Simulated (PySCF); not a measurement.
Löwdin shares of the frontier orbitals

Compound: C8H12.
Atom-mapped SMILES: `[CH2:1]=[CH:2][C:3](=[CH2:4])[CH:5]1[CH2:6][CH2:7][CH2:8]1` (hydrogens: H9, H10 on C1; H11 on C2; H12, H13 on C4; H14 on C5; H15, H16 on C6; H17, H18 on C7; H19, H20 on C8)

Cartesian coordinates in Å at the PBE0-D3(BJ)/def2-SVP level; atoms count from 1:
```xyz
20
C8H12 angstrom
C      2.5965    0.8029   -0.2016
C      2.0108   -0.1821   -0.8958
C      0.6588   -0.7100   -0.6847
C      0.2315   -1.7444   -1.4300
C     -0.1955   -0.0648    0.3655
C     -0.7250    1.3757    0.1368
C     -2.0124    0.9669    0.8723
C     -1.6536   -0.5047    0.5959
H      3.6160    1.1217   -0.4309
H      2.0892    1.3232    0.6145
H      2.5775   -0.6628   -1.7018
H     -0.7600   -2.1831   -1.3012
H      0.8767   -2.1901   -2.1922
H      0.3469   -0.0921    1.3272
H     -0.1385    2.2167    0.5357
H     -0.9049    1.5536   -0.9348
H     -1.9573    1.2045    1.9459
H     -2.9699    1.3432    0.4829
H     -1.8472   -1.2520    1.3799
H     -2.1194   -0.8507   -0.3393
```

Theory: TDDFT wB97X-D/def2-SVPD, vertical, gas phase, core orbitals frozen in the response (PySCF).

Kohn–Sham orbitals with the atoms that hold most of them (Löwdin shares over 4%, at most four atoms; ? is withheld):

```csv
orbital,ε (eV),atoms
LUMO+2,2.76,"C4 21%, H13 10%, H12 8%, H11 7%"
LUMO+1,2.43,"C7 10%, C1 9%, C4 9%, C6 8%"
LUMO,0.94,"C4 24%, C1 23%, C2 17%, C3 16%"
HOMO,?,?
HOMO-1,-10.26,?
HOMO-2,-10.55,"C8 20%, C6 17%, C5 16%, C7 10%"
HOMO-3,-10.77,"C5 14%, C8 13%, C6 12%, C7 12%"
```

(1) Which atoms hold the HOMO-1, and with what shares?

(2) Give the leading atoms of the HOMO.

(3) What is the HOMO energy, and the HOMO–LUMO gap?

Answers

(1) C2 (bonded to 2 C and H) 15%; C5 (bonded to 3 C and H) 15%; C6 (bonded to 2 C and 2 H) 13%; C1 (bonded to C and 2 H) 11%.

(2) C4 (bonded to C and 2 H) 27%; C1 (bonded to C and 2 H) 22%; C3 (bonded to 3 C) 20%; C2 (bonded to 2 C and H) 16%.

(3) ε(HOMO) = -8.44 eV; the gap is 9.39 eV (0.3450 hartree).

**Question.** How does S1 compare with the orbital gap of 9.39 eV?

**Answer.** S1 is at 5.80 eV (f = 0.537), 3.59 eV below the gap, made of HOMO→LUMO (97%). 

Next come S2 at 6.87 eV (f 0.0033), HOMO-2→LUMO (31%), HOMO-1→LUMO (31%), HOMO-3→LUMO (17%); S3 at 6.93 eV (f 0.0006), HOMO→LUMO+1 (54%), HOMO→LUMO+2 (17%), HOMO→LUMO+3 (16%); S4 at 7.13 eV (f 0.012), HOMO-1→LUMO (54%), HOMO-2→LUMO (19%); S5 at 7.35 eV (f 0.038), HOMO→LUMO+2 (58%), HOMO→LUMO+1 (9%), HOMO→LUMO+3 (8%).

Löwdin shares depend on the basis, the more so with diffuse functions.

One conformer stands for the species.

Cost: the TDDFT wB97X-D/def2-SVPD run behind this (20 atoms in its input) needed 2.2 min on one thread (processor not recorded).
